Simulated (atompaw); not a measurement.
Zr: PAW (atompaw) pseudisation with LDA (PW92), scalar-relativistic reference atom.

atompaw 4.2.0.5 input, output lines left out:

```
Zr 40
LDA-PW scalarrelativistic loggrid 1500 logderivrange -4 5 226
5 5 4 0 0 0
5 0 1.5
5 1 0.5
4 2 2
0 0 0
c
c
c
c
v
c
c
v
v
c
v
2
3.00 2.85 2.20 2.70
y
4.35
n
n
y
1.6
n
bloechl sinc
bessel
```

All-electron outer shells of the reference configuration (LDA (PW92), scalar-relativistic, ld1.x):

| shell | level (eV) | outermost node (bohr) | outermost maximum (bohr) |
| --- | --- | --- | --- |
| 3d | -175.58 | – | 0.35 |
| 4s | -55.15 | 0.55 | 1.08 |
| 4p | -33.14 | 0.56 | 1.17 |
| 5s | -4.98 | 1.46 | 3.08 |
| 4d | -4.28 | 0.58 | 1.61 |
| 5p | -1.86 | 1.69 | 4.10 |

What the tests gave:

| Item | Value |
| --- | --- |
| Cutoffs needed | 18 Ry and 25 Ry (the cutoffs (Ry, on a coarse ladder) from which the occupation-weighted sum of valence levels, in a spherical-Bessel basis at the reference potential, stays within 10 and 1 mRy of its value at 400 Ry) |
| Ghost test | no extra level below or beside the all-electron valence levels (s, p, d, f tested) (spherical-Bessel basis up to 400 Ry, 20 bohr box) |
| Lowest eigenvalue of the overlap operator | 0.52 (s channel) |
| Overlap eigenvalues printed by atompaw (projector basis) | 0.375, 0.935, 2.11, 4.67, 5.14, 8.36 |
| Share of each valence orbital outside the PAW sphere | 5s 66 %, 4p 1 %, 5p 88 %, 4d 20 % |

Generation and tests took about 15 s on one core of a shared server CPU.
